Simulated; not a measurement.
`FC(F)I`, charge 0, multiplicity 1.

Give a relaxed structure at PBE0-D4/def2-TZVP. (Estimate.)

Computed: 
```xyz
5

F    -1.373   -0.172   -0.080
C    -0.087    0.156    0.055
F     0.204    0.205    1.356
I     1.151   -1.311   -0.920
H     0.106    1.123   -0.411
```
Point group Cs.

Wall-clock times of runs on this molecule (5 atoms): PBE0-D4/def2-TZVP relaxation, 15 s; PBE0-D4/def2-TZVP vibrational analysis, 48 s. They ran on 2 threads (processor not recorded). The program was a development build.
